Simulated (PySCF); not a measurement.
C₇H₆ClF.
Cartesian coordinates in Å at the GFN2-xTB level; atoms count from 1:
```
atom  x, y, z in Å
F1     2.6945   -1.3062   -0.1156
C2     2.1834   -0.0411   -0.0050
C3     0.6811   -0.0431   -0.0050
C4    -0.0472   -1.2198   -0.1067
C5    -1.4312   -1.1959   -0.1048
C6    -2.1051    0.0081   -0.0010
C7    -1.3955    1.1926    0.1011
C8    -0.0123    1.1593    0.0992
Cl9    0.8716    2.6441    0.2287
H10    2.5741    0.3809    0.9290
H11    2.5732    0.5362   -0.8523
H12    0.4834   -2.1561   -0.1877
H13   -1.9821   -2.1201   -0.1850
H14   -3.1841    0.0313    0.0005
H15   -1.9084    2.1378    0.1826
```

The closed-shell SCF was solved with PySCF and density fitting under several settings on one GFN2-xTB geometry (grid level 2 and gas phase unless stated).

```json
{"settings": "HCTH407/6-311G**", "basis functions": "206", "SCF cycles": "15", "E (Eh)": "-830.5000", "HOMO (eV)": "-6.31", "LUMO (eV)": "-1.48", "dipole (D)": "1.32"}
{"settings": "WP04/pcSseg-1", "basis functions": "190", "SCF cycles": "14", "E (Eh)": "-842.8796", "HOMO (eV)": "-8.46", "LUMO (eV)": "-2.72", "dipole (D)": "1.57"}
```

Task: Estimate the rows for these settings: (1) PBE0/def2-SVPD, damping 0.3 at the start, DIIS from the seventh cycle; (2) HF/6-31G*, grid level 3, fitting basis def2-universal-jkfit.

Result: 
```
                                                             settings  basis functions  SCF cycles     E (Eh)  HOMO (eV)  LUMO (eV)  dipole (D)
PBE0/def2-SVPD, damping 0.3 at the start, DIIS from the seventh cycle              238          15  -829.4417      -7.32      -0.69        1.49
          HF/6-31G*, grid level 3, fitting basis def2-universal-jkfit              142          12  -827.4816      -9.19       3.39        1.75
```

Task: Over all rows, what range does the HOMO–LUMO gap span?

Result: From 4.83 eV (HCTH407/6-311G**) to 12.58 eV (HF/6-31G*, grid level 3, fitting basis def2-universal-jkfit). The functional of the narrowest has no exact exchange, that of the widest 100 % exact exchange.

Task: And the dipole moment?

Result: From 1.32 D (HCTH407/6-311G**) to 1.75 D (HF/6-31G*, grid level 3, fitting basis def2-universal-jkfit); the largest is 1.33 times the smallest, and the median is 1.53 D.

Whole jobs, the steps after the SCF included, on one thread, Intel Xeon at 2.50 GHz (x86_64), no GPU, on a shared host:

```tsv
settings	work after the SCF	wall time	peak memory
HCTH407/6-311G**	shieldings, ring-centre shieldings	99 s	0.76 GiB
WP04/pcSseg-1	shieldings, ring-centre shieldings, charges and field gradients, density and orbital grids written	90 s	0.94 GiB
PBE0/def2-SVPD, damping 0.3 at the start, DIIS from the seventh cycle	25 singlets by full TDDFT, 5 Tamm–Dancoff triplets, polarisability, density and orbital grids written	3.7 min	0.96 GiB
HF/6-31G*, grid level 3, fitting basis def2-universal-jkfit	spin–spin couplings from 7 perturbed nuclei, spin–dipole term for 1 of them	25 s	0.85 GiB
```

Cycle counts include a coarse-grid stage where the run had one. All basis functions are spherical, in the Pople sets too. WP04 was designed for NMR shieldings or shifts; total energies of different functionals aren't comparable. At HF/6-31G* the closed-shell solution lies near or past a triplet instability.

One conformer stands for the species.
